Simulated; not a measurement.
Consider the substitution at a C–O bond: `CCC(C)(C)O` + acetic acid → `CCC(C)(C)OC(C)=O` + H₂O.

Gas-phase electronic energies from the program, PBE0-D4/def2-TZVP geometries. CCSD(T)/CBS is the MP2 limit (def2-TZVPP, def2-QZVPP) plus CCSD(T) − MP2 in def2-TZVPP, frozen cores. This one scheme is used for every species. Functionals use def2-TZVPP. B3LYP here is the variant with VWN-RPA as its local correlation; programs differ in this. One conformer a species, not always the lowest.

```json
{"level": "PBE0-D4", "ΔE (eV)": "0.00"}
{"level": "ωB97M-V", "ΔE (eV)": "-0.01"}
{"level": "B3LYP", "ΔE (eV)": "0.10"}
{"level": "CCSD/CBS(def2)", "ΔE (eV)": "-0.04"}
```

Problem. What does CCSD(T)/CBS give? (An estimate is asked.)

Solution. The program gave: -0.07 eV. The listed levels differ from it by 0.07, 0.06, 0.17, 0.03 eV.

Largest T1 diagnostic among the species: 0.015.

In def2-TZVPP, CCSD(T) changes the Hartree–Fock value by −0.17 eV (the triples alone add −0.03 eV) and MP2 changes it by −0.19 eV. The D4 term adds −0.12 eV with B3LYP and −0.08 eV with PBE0; it sums over pairs of atoms, weighted by their polarisabilities, and B3LYP, whose exchange is more repulsive, gets the larger term.

CCSD(T)/CBS has its own doubt, a few kJ/mol and more with outer-core shells, so smaller differences from it don't rank the levels.

Wall times of runs on species here (3 to 8 atoms): CCSD(T)/def2-QZVPP single point, 1.4 s; PBE0-D4/def2-TZVP vibrational analysis (2 runs), 0.8 to 43 s each. They ran on 2 threads (processor not recorded). The program was a development build.
